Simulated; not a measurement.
Molecule: C$_{2}$H$_{2}$BCl$_{2}$ (charge 0, doublet). It need not be the lowest isomer of its formula. SMILES: C=[C]B(Cl)Cl
Structure (B3LYP-D3(BJ)/def2-TZVP minimum search):
```
C
C 1 1.2916
H 2 1.0893 1 121.96
H 2 1.0893 3 116.09 1 180.00
B 1 1.4814 3 153.68 2 180.00
Cl 5 1.7626 1 120.21 3 -90.00
Cl 5 1.7626 1 120.21 3 90.00
```
Charge 0, spin multiplicity 2.

Property: atomisation energy (electronic, to ground-state atoms), in kcal/mol. Cores are frozen in the correlated levels unless marked. Open shells are spin-unrestricted. Spin-orbit coupling is left out. Non-relativistic. The coupled-cluster limit lacks core correlation, which all-electron functionals hold. Basis-set limits of correlation are two-point, X^-3; Hartree-Fock from the larger set.

The UHF reference is spin-contaminated (<S^2> 0.14 over the pure value in the largest basis). 

| level | program | atomisation energy (kcal/mol) |
|---|---|---|
| PBE-D3(BJ)/def2-TZVPD | unnamed code + dftd3 | [?] |
| PBE0/6-31G* | unnamed code | 674.1 |
| PBE0/def2-QZVPP | unnamed code | [?] |
| BHLYP/def2-TZVPD | unnamed code | [?] |
| PBE-QIDH/def2-TZVPD | unnamed code | 666.9 |
| RPA@PBE/cc-pV(T+d)Z | unnamed code | [?] |
| SCS-MP2/cc-pV(Q+d)Z | unnamed code | 654.4 |
| CCSD(T) with core electrons (1s frozen past Ne)/cc-pwCVTZ | unnamed code | 645.0 |
| CCSD(T)/CBS(cc-pV(T+d)Z,cc-pV(Q+d)Z) | unnamed code | 658.6 |

Q: What belongs in the gaps?

A: 
- PBE-D3(BJ)/def2-TZVPD, atomisation energy (kcal/mol): 693.0
- PBE0/def2-QZVPP, atomisation energy (kcal/mol): 674.6
- BHLYP/def2-TZVPD, atomisation energy (kcal/mol): 637.4
- RPA@PBE/cc-pV(T+d)Z, atomisation energy (kcal/mol): 597.5
